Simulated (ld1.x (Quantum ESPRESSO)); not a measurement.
# Building the TM potential for U (LDA (PZ), fully relativistic).

- Element: U
- Generator: ld1.x (Quantum ESPRESSO) 7.5
- Type: norm-conserving Troullier–Martins (Kleinman–Bylander form)
- Functional: LDA (PZ)
- Relativity: fully relativistic
- Frozen core: [Rn]
- Valence charge: 6
- Reference configuration: 5f4 6d0 7s2 7p0
- Partial waves: 7s (bound): rc 2.90 bohr; 7p (bound, empty): rc 3.25 bohr; 6d (bound, empty): rc 3.90 bohr; 5f (bound): rc 1.56 bohr
- Local potential: all-electron potential smoothed inside 1.90 bohr (lloc = -1)
- Core correction: Bessel-smoothed model core inside 0.95 bohr

Open shells are filled in proportion to 2j + 1 (rel_dist='average').

Poles of the logarithmic derivatives, all-electron (AE) and pseudo (PS). s: poles at 0.4, 3.9 (AE) and 0.2, 0.7, 4.3 (PS) Ry. p1/2: poles at 1.0, 4.6 (AE) and 0.8, 2.4 (PS) Ry. p3/2: poles at -1.4, 1.4 (AE) and -1.6, 0.9, 2.3 (PS) Ry. d3/2: poles at 0.1, 2.7 (AE) and 0.1, 2.5 (PS) Ry. d5/2: poles at 0.2, 2.8 (AE) and 0.2, 2.5 (PS) Ry. f5/2: poles at -0.1, 1.9, 5.0 (AE) and -0.1, 1.9 (PS) Ry. f7/2: poles at -0.0, 1.9 (AE) and -0.0, 1.9 (PS) Ry. Test radius 4.25 bohr.

- Cutoffs needed: 100 Ry and 110 Ry (the cutoffs (Ry, on a coarse ladder) from which the occupation-weighted sum of valence levels, in a spherical-Bessel basis at the reference potential, stays within 10 and 1 mRy of its value at 400 Ry)
- Ghost test: ghost states, extra bound levels that the all-electron valence spectrum of the same l lacks: s at -91.2 eV, p1/2 at -36.2 eV, p3/2 at -21.6 eV; a true bound ghost makes a file unfit for plane-wave use (spherical-Bessel basis up to 400 Ry, 20 bohr box)
- Configuration tests: 4 of 7 tests not solved or not reliable; not counted: 5f3 6d1 7s2 7p0 (solver errors, printed error -198 eV); 5f3 6d1.5 7s1.5 7p0 (solver errors, printed error -196 eV); 5f3 6d1 7s1 7p0 (solver errors, printed error -191 eV); 1 more

Cost: the run behind this took 4.7 s (wall time) on one thread (processor not recorded).
